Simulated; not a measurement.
Reactions of CH$_{8}$ClNSi$_{2}$ (`C[Si](N)([SiH3])Cl`).

Program: an electronic-structure code. Geometries: PBE0-D4/def2-TZVP. ΔE: electronic, gas phase. CCSD(T)/CBS adds triple-zeta CCSD(T) − MP2 to the extrapolated MP2 energy (def2 sets, frozen cores). This one scheme is used for every species, atoms too. For atomizations the MP2-based limit and the directly extrapolated one differ by several kJ/mol either way, and by 10 to 25 for some Ge, Se and Sn compounds, so smaller differences from it don't rank the levels. No spin–orbit coupling; open shells (•) take unrestricted orbitals. Spin–orbit coupling would lower the free atoms: a little for C, Cl, Si. Each species was taken in one conformer, which may not be the lowest.

Problem. Order these by ΔE at CCSD(T)/CBS, lowest first. (Best estimate.)
A. `C[Si](N)([SiH3])Cl` + HCl → `C[Si]([SiH3])(Cl)Cl` + NH₃
B. `C[Si](N)([SiH3])Cl` + H₂ → `N[SiH]([SiH3])Cl` + CH₄
C. `C[Si](N)([SiH3])Cl` → C• + Cl• + 8 H• + N• + 2 Si•
D. `C[Si](N)([SiH3])Cl` + `N[SiH2]S` → `N[SiH2]S[SiH3]` + `C[SiH](N)Cl`
E. `C[Si](N)([SiH3])Cl` → `C[SiH](N)Cl` + `[SiH2]`
F. `C[Si](N)([SiH3])Cl` + H–F → `C[Si](F)([SiH3])Cl` + NH₃
G. `C[Si](N)([SiH3])Cl` + CH₄ → `C[Si](C)([SiH3])Cl` + NH₃
H. `C[Si](N)([SiH3])Cl` + silanol → `N[Si]([SiH3])(Cl)O[SiH3]` + CH₄

Solution. H (-1.29 eV), F (-0.81 eV), D (-0.71 eV), A (-0.44 eV), B (-0.17 eV), G (+0.63 eV), E (+2.41 eV), C (+45.81 eV).

Largest T1 diagnostic: 0.014, for `[SiH2]`.

Wall-clock times of runs on species here: PBE0-D4/def2-TZVP vibrational analysis (13 runs), 0.15 s to 3.4 min each. They ran on 2 to 4 threads of various AMD EPYC, Arm Neoverse and Intel Xeon processors (where recorded), plus one NVIDIA H100 GPU for one of the runs. Some shared hosts and GPUs; development build.
